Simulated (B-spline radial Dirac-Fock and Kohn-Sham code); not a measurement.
**Auger decay of the K hole in Lr⁵⁺**

System: Lr⁵⁺, configuration [Rn] 5f12.

Calculated with a B-spline atomic structure program, using independent-particle rates on relativistic LDA orbitals of the hole state (multipoles up to L = 3, Coulomb Auger matrix elements, transition energies from Dirac-Fock). Kinetic energies are configuration averages from the vacuum level; the two-hole energies are estimated from single-hole states. The rates lack the Breit term, which in heavy atoms raises K-L1L1 and K-L1L2.

```tsv
transition	kinetic energy (eV)	width (meV)	share (%)
K-L1L1	92306.9	301	11.6
K-L1L2	93295.0	528	20.3
K-L2L2	94155.2	24.0	0.9
K-L1L3	100105.2	192	7.4
K-L2L3	101017.5	398	15.3
K-L3L3	107812.2	105	4.0
K-L1M1	114704.6	126	4.8
K-L1M2	115132.8	126	4.9
K-L2M1	115677.1	88.3	3.4
K-L1M3	116774.3	50.1	1.9
K-L2M3	117754.0	88.2	3.4
K-L1N1	120536.4	34.7	1.3
K-L1N2	120743.6	35.0	1.3
K-L1N3	121201.4	14.1	0.5
K-L2N1	121521.8	23.0	0.9
K-L2N3	122188.4	23.8	0.9
K-L3M1	122432.7	30.3	1.2
K-L3M2	122868.6	71.3	2.7
K-L3M3	124513.2	46.4	1.8
K-L3N2	128478.2	18.6	0.7
K-L3N3	128936.6	12.6	0.5
K-M1M1	136892.2	12.8	0.5
K-M1M2	137361.1	21.4	0.8
K-M2M3	139421.2	16.2	0.6
```

The listed channels hold 92 % of the non-radiative rate. Summed by principal shells, of 2.60 eV in all: KLL 59.6 %, KLM 26.0 %, KLN 7.1 %, KMM 2.7 %, KLO 1.9 %, KMN 1.5 %.
